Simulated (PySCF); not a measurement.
CF₃, charge +1, singlet, geometry from GFN2-xTB (a state made from the parent by changing its charge), atoms displaced at random by about 0.03 Å a coordinate. Base run: B3LYP/6-31G, gradient in PySCF.

PySCF was given this input:
```python
from pyscf import gto, scf, dft

mol = gto.Mole()
mol.atom = '''
    F    -0.612311    1.089806    0.040133
    C     0.005555    0.005324   -0.048213
    F    -0.598839   -1.033480   -0.032733
    F     1.249993   -0.026133   -0.000908
'''
mol.basis = '6-31g'
mol.charge = 1
mol.spin = 0
mol.verbose = 4
mol.build()

mf = dft.RKS(mol)
mf.xc = 'b3lyp'
mf.kernel()
g = mf.nuc_grad_method()
grad = g.kernel()
```

The coordinate followed is x of atom 3.

Each row names what was changed in the base input (with any setting that the change needs).

```csv
change,dE/dx (Eh/bohr),net force (Eh/bohr)
base,0.064756,0.000090
finite difference step (bohr) = 0.01; conv_tol = 1e-11,0.064653,-
conv_tol = 1e-6,0.064731,0.000090
grids.level = 5; grid_response = on,0.064689,0.000000
grid_response = on,0.064651,0.000000
grids.level = 1; grid_response = off,0.064740,0.001147
grids.level = 0; grid_response = on,0.065842,0.000000
finite difference step (bohr) = 1e-5; conv_tol = 1e-11,0.064651,-
grids.level = 1; grid_response = on,0.064455,0.000000
finite difference step (bohr) = 1e-4; conv_tol = 1e-11,0.064651,-
conv_tol = 1e-4,0.064722,0.000090
grids.level = 0; grid_response = off,0.059659,0.005324
```

The net force is zero for an exact gradient.
